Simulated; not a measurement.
Values are calculated unless marked as measured or tabulated.
Ionisation ladder of americium, from Am LXVII to Am LXXXVIII. Each ion is in the ground configuration listed by NIST, and IE = E(next ion) - E(this ion). Level of theory: non-relativistic Kohn-Sham, TPSS, spin-polarised, spherical densities, point nucleus; open shells are filled with parallel spins first (spin-orbit coupling, left out, can overturn this in heavy ions); meta-GGA in the generalised Kohn-Sham scheme; relativity is left out, which matters for an element this heavy (a radial shooting solver on a logarithmic mesh with Libxc functionals).

species      configuration  E (hartree)  IE, Delta-SCF (eV)  -e(HOMO) (eV)     HOMO  <r> HOMO (bohr)  IE, NIST (eV)    kind  error (eV)
Am LXVII     [Ar] 3d10 4s1  -23840.9045              4523.0         4489.4    4s up            0.304           5050  theory      -527.0
Am LXVIII        [Ar] 3d10  -23674.6884              8072.2         7986.5       3d            0.131           8040  theory       +32.2
Am LXIX           [Ar] 3d9  -23378.0412              8244.0         8158.0  3d down            0.130           8210  theory       +34.0
Am LXX            [Ar] 3d8  -23075.0800              8416.5         8330.1  3d down            0.130           8390  theory       +26.5
Am LXXI           [Ar] 3d7  -22765.7785              8589.6         8503.0  3d down            0.129           8590  theory        -0.4
Am LXXII          [Ar] 3d6  -22450.1160              8763.0         8676.3  3d down            0.129           8770  theory        -7.0
Am LXXIII         [Ar] 3d5  -22128.0822              8990.0         8900.6    3d up            0.128           8950  theory       +40.0
Am LXXIV          [Ar] 3d4  -21797.7057              9169.4         9079.6    3d up            0.127           9380  theory      -210.6
Am LXXV           [Ar] 3d3  -21460.7376              9349.4         9259.3    3d up            0.126           9560  theory      -210.6
Am LXXVI          [Ar] 3d2  -21117.1536              9529.9         9439.6    3d up            0.126           9770  theory      -240.1
Am LXXVII         [Ar] 3d1  -20766.9348              9710.7         9620.3    3d up            0.125           9960  theory      -249.3
Am LXXVIII            [Ar]  -20410.0732             10206.5        10130.0       3p            0.145          10490  theory      -283.5
Am LXXIX      [Ne] 3s2 3p5  -20034.9929             10358.2        10282.7  3p down            0.145          10650  theory      -291.8
Am LXXX       [Ne] 3s2 3p4  -19654.3348             10506.8        10433.3  3p down            0.144          10830  theory      -323.2
Am LXXXI      [Ne] 3s2 3p3  -19268.2177             10708.1        10630.3    3p up            0.144          11000  theory      -291.9
Am LXXXII     [Ne] 3s2 3p2  -18874.7027             10862.4        10785.6    3p up            0.143          12400  theory     -1537.6
Am LXXXIII    [Ne] 3s2 3p1  -18475.5183             11013.3        10938.6    3p up            0.143          12600  theory     -1586.7
Am LXXXIV         [Ne] 3s2  -18070.7865             11327.4        11264.7       3s            0.152          13000  theory     -1672.6
Am LXXXV          [Ne] 3s1  -17654.5135             11487.2        11424.3    3s up            0.151          13190  theory     -1702.8
Am LXXXVI             [Ne]  -17232.3665               26586          26382       2p           0.0551          27110  theory      -524.4
Am LXXXVII    [He] 2s2 2p5  -16255.3642               26989          26789  2p down           0.0549          27550  theory      -560.5
Am LXXXVIII   [He] 2s2 2p4  -15263.5185               27382          27189  2p down           0.0547          28040  theory      -658.2

Reference values: NIST Atomic Spectra Database (exp. = measured, semi-emp. = semi-empirical, theory = theoretical value adopted there). The ionisation energy per charge of the ion left behind rises most, in proportion, at Am LXXXVI ([Ne]), from 135.14 to 309.13 eV. Relativity is left out here, which matters for elements this heavy. Open shells are spherical and high-spin; term and fine-structure splittings are not resolved.

Run times: 23 timed runs behind this took 0.05 to 0.12 s of wall time each (median 0.09 s), on one thread (processor not recorded).
